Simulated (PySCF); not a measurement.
bromo(trichloro)methane (CBrCl₃), SMILES ClC(Br)(Cl)Cl. Heavy atoms are numbered as in [Cl:1][C:2]([Cl:3])([Cl:4])[Br:5].

Coordinates come from a PBE-D3(BJ)/def2-SVP optimisation.

These are PBE/def2-TZVP (PySCF) values and carry that method's errors.

ESP charges are fitted to the potential on shells at 1.4 to 2.0 van der Waals radii. Atomic charges (e), one atom of each kind:

```tsv
atom	meta-Löwdin	IAO	ESP fit	Löwdin	Mulliken
Cl1	-0.01	0.01	0.18	0.36	-0.02
C2	0.02	-0.07	-0.68	-1.32	0.07
Br5	0.00	0.03	0.15	0.26	-0.02
```

Question: Give the Mayer and Wiberg (Löwdin basis) orders of the bonds. (An estimate is asked for; the answer gives what the named calculation found.)

Answer: 
```
bond    Mayer  Wiberg
------  -----  ------
Cl1–C2   1.15    1.70
C2–Cl3   1.15    1.70
C2–Cl4   1.15    1.70
C2–Br5   1.07    1.56
```
